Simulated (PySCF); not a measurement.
One of the candidates below gave these computed data.

All candidates are C9H13F.

| technique | computed result |
| --- | --- |
| 1H NMR | chemical shifts (computed TMS as zero) by class: 5.80 (1 H), 5.32 (1 H), 5.19 (1 H), 5.09 (1 H), 4.01 (1 H), 3.17 (1 H), 2.40 (1 H), 2.32 (1 H), 1.48 (1 H), 1.31 (1 H), 1.24 (1 H), 0.83 (1 H), 0.09 (1 H) ppm [GIAO PBE0/pcSseg-1] |
| 13C NMR | chemical shifts (computed TMS as zero) by class: 151.9 (1 C), 120.3 (1 C), 91.1 (1 C), 59.4 (1 C), 43.4 (1 C), 43.4 (1 C), 37.2 (1 C), 29.2 (1 C), 27.9 (1 C) ppm [GIAO PBE0/pcSseg-1] |
| Rotational structure | rotational constants A, B, C: 2.251, 0.874, 0.731 GHz [GFN2-xTB] |
| Dipole | 1.66 D [PBE0/pcSseg-1] |
| NMR, other nuclei | isotropic shieldings of nuclei other than C and H, by class: 416 (1 F) ppm [GIAO PBE0/pcSseg-1] |

The electronic properties come from PySCF, for the isolated species, density fitting. Levels stand in brackets. Geometry: GFN2-xTB, one conformer, isolated molecule. NMR classes are plain means over equivalent atoms (diastereotopic ones count apart unless rotation or inversion swaps them), as if these changed places fast.

Question: Which candidate is it?
A. `CC[C@@]12C=C[C@@](F)(CC1)C2`
B. `C[C@@H]1C[C@@H]2C=C(F)[C@H]1CC2`
C. `C=C[C@@H]1C=C(CCC)[C@@H]1F`
D. `C=C[C@@H]1C[C@@H]2C[C@]2(CF)C1`
E. `C/C1=C/[C@@H](F)C/C=C\CC1`

Answer: D. It is `C=C[C@@H]1C[C@@H]2C[C@]2(CF)C1`. Numbering: `[CH2:1]=[CH:2][C@@H:3]1[CH2:4][C@@H:5]2[CH2:6][C@:7]2([CH2:8][F:9])[CH2:10]1`. Its formula, C9H13F, gives 3 degrees of unsaturation: 2 rings and 1 π bond in the structure found. 9 carbons fall into 9 classes; from least to most shielded: alkene CH carbon [C2] (151.9 ppm), terminal =CH2 carbon [C1] (120.3 ppm), sp3 C–F carbon [C8] (91.1 ppm), allylic carbon [C3] (59.4 ppm), ring CH2 carbon [C10] (43.4 ppm), ring CH2 carbon [C4] (43.4 ppm), sp3 carbon at a ring junction [C7] (37.2 ppm), sp3 carbon at a ring junction [C5] (29.2 ppm), three-membered-ring carbon [C6] (27.9 ppm). Hydrogen classes from least to most shielded: 1 H on an alkene CH carbon, C2 (5.80 ppm), 1 H on a terminal =CH2 carbon, C1 (5.32 ppm), 1 H on an sp3 C–F carbon, C8 (5.19 ppm), 1 H on a terminal =CH2 carbon, C1 (5.09 ppm), 1 H on an sp3 C–F carbon, C8 (4.01 ppm), 1 H on an allylic carbon, C3 (3.17 ppm), 1 H on a ring CH2 carbon, C10 (2.40 ppm), 1 H on a ring CH2 carbon, C4 (2.32 ppm), 1 H on an sp3 carbon at a ring junction, C5 (1.48 ppm), 1 H on a ring CH2 carbon, C10 (1.31 ppm), 1 H on a ring CH2 carbon, C4 (1.24 ppm), 1 H on a three-membered-ring carbon, C6 (0.83 ppm); 1 more class is left out. The other shieldings belong to: 416 ppm, alkyl fluorine [F9]. The optimised geometry has point group C1 and is an asymmetric top.

The others, at the same levels:
- `C[C@@H]1C[C@@H]2C=C(F)[C@H]1CC2` fails: its computed 13C shifts are 174.8 (1 C), 110.6 (1 C), 43.0 (1 C), 37.9 (1 C), 36.0 (1 C), 34.2 (1 C), 29.6 (1 C), 28.0 (1 C), 25.5 (1 C) ppm, 1H shifts are 5.61 (1 H), 2.51 (1 H), 2.32 (1 H), 1.68 (1 H), 1.68 (1 H), 1.58 (1 H), 1.57 (1 H), 1.38 (1 H), 1.27 (1 H), 0.94 (3 H), 0.74 (1 H) ppm and rotational constant A is 1.653 GHz (against 2.251 GHz).
- `C=C[C@@H]1C=C(CCC)[C@@H]1F` fails: its computed 13C shifts are 160.8 (1 C), 148.4 (1 C), 146.3 (1 C), 122.7 (1 C), 94.0 (1 C), 56.7 (1 C), 36.1 (1 C), 23.4 (1 C), 15.4 (1 C) ppm, 1H shifts are 6.32 (1 H), 6.16 (1 H), 5.48 (1 H), 5.46 (1 H), 5.42 (1 H), 3.42 (1 H), 2.50 (1 H), 2.05 (1 H), 1.86 (1 H), 1.50 (1 H), 1.05 (3 H) ppm and smallest rotational constant is 0.774 GHz (against 0.731 GHz).
- `CC[C@@]12C=C[C@@](F)(CC1)C2` fails: its computed 13C shifts are 146.7 (1 C), 145.5 (1 C), 109.6 (1 C), 58.1 (1 C), 53.1 (1 C), 36.7 (1 C), 34.2 (1 C), 31.2 (1 C), 13.8 (1 C) ppm, 1H shifts are 6.61 (1 H), 6.12 (1 H), 2.16 (1 H), 1.79 (1 H), 1.70 (1 H), 1.69 (1 H), 1.62 (1 H), 1.40 (1 H), 1.22 (1 H), 1.21 (1 H), 1.04 (3 H) ppm and rotational constant A is 2.538 GHz (against 2.251 GHz).
- `C/C1=C/[C@@H](F)C/C=C\CC1` fails: its computed 13C shifts are 147.6 (1 C), 145.4 (1 C), 140.4 (1 C), 137.3 (1 C), 96.0 (1 C), 43.9 (1 C), 38.7 (1 C), 32.1 (1 C), 28.5 (1 C) ppm, 1H shifts are 6.54 (1 H), 6.46 (1 H), 6.33 (1 H), 5.10 (1 H), 2.70 (1 H), 2.60 (1 H), 2.22 (1 H), 1.99 (1 H), 1.96 (3 H), 1.91 (1 H), 1.88 (1 H) ppm and rotational constant A is 1.529 GHz (against 2.251 GHz).

Each candidate is one conformer, not necessarily the lowest. The conformers computed, where there is a choice (atom-mapped SMILES and torsion angles):
- `[CH2:1]=[CH:2][C@@H:3]1[CH:4]=[C:5]([CH2:6][CH2:7][CH3:8])[C@@H:9]1[F:10]`: C1–C2–C3–C4 -128°, C4–C5–C6–C7 -115°, C5–C6–C7–C8 64°

The conformers of `C=C[C@@H]1C[C@@H]2C[C@]2(CF)C1`, `C[C@@H]1C[C@@H]2C=C(F)[C@H]1CC2`, `CC[C@@]12C=C[C@@](F)(CC1)C2` and `C/C1=C/[C@@H](F)C/C=C\CC1` aren't listed.

Timing: 5 timed runs behind this (PBE0/pcSseg-1 NMR shielding; inputs of 23 atoms) needed 38 to 61 s of wall time each (median 53 s), on one thread of Arm Neoverse V1 or Intel Xeon 6975P-C (where recorded). Some hosts were shared with other jobs, which can slow a run.
